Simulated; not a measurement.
C2H6GeSi can be A, `C#C[SiH2][GeH3]`, or B, `[SiH3][C]1=[CH][GeH2]1`.

Program: an electronic-structure code. Geometries: PBE0-D4/def2-TZVP. ΔE: electronic, gas phase. CBS: MP2 limit from def2 TZ/QZ plus the TZ coupled-cluster correction, frozen cores. Functionals use def2-TZVPP. B3LYP here is the variant with VWN-RPA as its local correlation; programs differ in this. For Ge outer-core shells are correlated without core-valence functions, which leaves a few kJ/mol of doubt a bond. Scalar relativity is left out up to krypton.

A:

```xyz
10

C    -0.703    1.409   -2.235
C    -0.031    0.741   -1.489
Si    0.933   -0.267   -0.315
Ge   -0.374   -0.633    1.640
H    -1.292    1.999   -2.899
H     1.280   -1.560   -0.958
H     2.187    0.454    0.025
H    -0.739    0.710    2.294
H    -1.671   -1.376    1.280
H     0.411   -1.478    2.657
```

B:

Z-matrix (Å, degrees):
```
Si
C 1 1.843
H 1 1.489 2 111.7
H 1 1.486 2 109.0 3 120.8
H 1 1.486 2 109.0 3 -120.8
C 2 1.325 1 142.2 3 0.1
Ge 2 1.938 1 149.5 3 -180.0
H 6 1.084 2 136.2 1 -0.0
H 7 1.528 2 119.2 1 -76.9
H 7 1.528 2 119.2 1 77.0
```

Task: Which is lower in electronic energy at CCSD(T)/CBS, and by how much? (Estimate.)

Result: the program gave: A, by 15.4 kcal/mol.

Task: Give E(B) − E(A) in kcal/mol with PBE-D4, CCSD(T)/def2-TZVPP, B3LYP, CCSD/def2-TZVPP, ωB97M-V, PBE0-D4, r2SCAN-D4. (An estimate is asked.)

Result: The calculation gave: PBE-D4 13.6, CCSD(T)/def2-TZVPP 16.2, B3LYP 17.9, CCSD/def2-TZVPP 17.2, ωB97M-V 15.5, PBE0-D4 13.4, r2SCAN-D4 14.4. None reverses the order clearly.

Largest T1 diagnostic: 0.013.

In def2-TZVPP, CCSD(T) changes the Hartree–Fock value by −5.3 kcal/mol (the triples alone add −1.0 kcal/mol) and MP2 changes it by −6.3 kcal/mol.

Wall times of runs on species here (10 atoms): PBE-D4/def2-TZVPP single point (2 runs), 2.4 to 3.6 s each; PBE0-D4/def2-TZVPP single point (2 runs), 2.9 to 4.7 s each; B97M-V/def2-TZVPP single point, 7.5 s; wB97M-V/def2-TZVPP single point (2 runs), 12 to 18 s each; PBE0-D4/def2-TZVP vibrational analysis, 2 min; CCSD(T)/def2-TZVPP single point (2 runs), 1.9 to 3.1 min each. They ran on 4 threads of Arm Neoverse N1 or Arm Neoverse V1 (where recorded). Some hosts were shared with other jobs. The program was a development build.
